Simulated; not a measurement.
The same group exchange along the group F, Cl, Br.

Computed with an electronic-structure code on PBE0-D4/def2-TZVP structures; ΔE is electronic, products minus reactants. CBS: MP2 limit from def2 TZ/QZ plus the TZ coupled-cluster correction, frozen cores. This one scheme is used for every species. DFT in def2-TZVPP. For Br, Ge outer-core shells are correlated without core-valence functions, which leaves a few kJ/mol of doubt a bond. Scalar relativity is left out up to krypton. One conformer a species, not always the lowest. Close contacts that the SMILES don't draw, and that count in the energies: Cl···B 2.22 Å in `B[SiH2]CCl`.

```
                                                   reaction  PBE0-D4 (kJ/mol)  CCSD/CBS(def2) (kJ/mol)  CCSD(T)/CBS(def2) (kJ/mol)
  `B[SiH2]CF` + `[CH3][GeH3]` → `B[SiH2][CH2][GeH3]` + `CF`               -21                      -24                         -25
`B[SiH2]CCl` + `[CH3][GeH3]` → `B[SiH2][CH2][GeH3]` + `CCl`                 0                      -16                         -10
`B[SiH2]CBr` + `[CH3][GeH3]` → `B[SiH2][CH2][GeH3]` + `CBr`                -8                       -7                          -7
```

Largest T1 diagnostic: 0.012, for `B[SiH2]CF`.

Wall times of runs on species here (5 to 13 atoms): PBE0-D4/def2-TZVPP single point (8 runs), 0.55 to 6 s each; CCSD(T)/def2-TZVPP single point (8 runs), 1.5 s to 5 min each. They ran on 2 to 4 threads of Arm Neoverse V1 or Arm Neoverse V2 (where recorded). Some hosts were shared with other jobs. The program was a development build.
